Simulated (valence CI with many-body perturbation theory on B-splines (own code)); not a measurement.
## Basis-set convergence for Fr⁴⁺

Calculated by valence CI with perturbative core correlation (CI+MBPT): five valence electrons over a frozen Dirac-Fock core [Xe] 4f14 5d10, radial functions for each j: 9 s, 9 p, 8 d, 6 f, 3 g, 1 h, with the one-electron correlation potential Σ1 (screened to all orders), the two-electron term Σ2, the three-electron term Σ3, Breit, model QED; selected single and double excitations, second order for the rest, scaled by the run's own slope (own B-spline code, finite nucleus).

No measured levels were compared; by estimate levels hold to about 250 cm⁻¹ or 0.2 % of their energy and the worst to 1 %, as in measured heavy ions of charge 2 to 7; those with d or f electrons hold less well. Among the levels kept, up to 1200 cm⁻¹ of a level comes from second order outside the variational space, and about a tenth of that is noise between levels of different J, which matters for small intervals.

The reference run has the lowest level (6s^2 6p1/2^2 6p3/2) J=3/2 and an ionisation energy of 51.0125 eV. Its largest variational space holds 19999 state functions.

Levels are named by their leading jj configuration (3d3/2^4 stands for four electrons in 3d with j = 3/2), which in mixed levels can hold well under half, so a name can repeat and another be missing.

Changed runs:
A. basis 6 s, 6 p, 5 d, 3 f, 1 g
B. basis 5 s, 5 p, 4 d, 2 f

Excitation energies of the reference run in cm⁻¹, and shifts in cm⁻¹:

```tsv
Level	Reference	A	B
(6s^2 6p1/2 6p3/2^2) J=3/2	38356	-86	-198
(6s^2 6p1/2 6p3/2^2) J=5/2	45728	-23	+20
(6s^2 6p1/2 6p3/2^2) J=1/2	56567	+46	+350
(6s^2 6p3/2^3) J=3/2	96123	-40	+124
(6s^2 6p1/2^2 6d3/2) J=3/2	140122	+26	+351
(6s 6p1/2^2 6p3/2^2) J=5/2	142906	-121	-172
(6s^2 6p1/2^2 6d5/2) J=5/2	156106	+21	+373
(5f5/2 6s^2 6p1/2^2) J=5/2	158681	+687	+2433
(6s^2 6p1/2^2 7s) J=1/2	160559	-166	-523
(5f7/2 6s^2 6p1/2^2) J=7/2	163366	+701	+2478
(6s 6p1/2^2 6p3/2^2) J=3/2	165382	-80	-8.7
(6s 6p1/2^2 6p3/2^2) J=1/2	167254	-107	-101
Ionisation energy (eV)	51.0125	-0.0343	-0.1129
```

Timing: 3 timed runs behind this took 2.1 to 5 min of wall time each, on one thread of Arm Neoverse V1. The hosts were shared, so the times are rough.
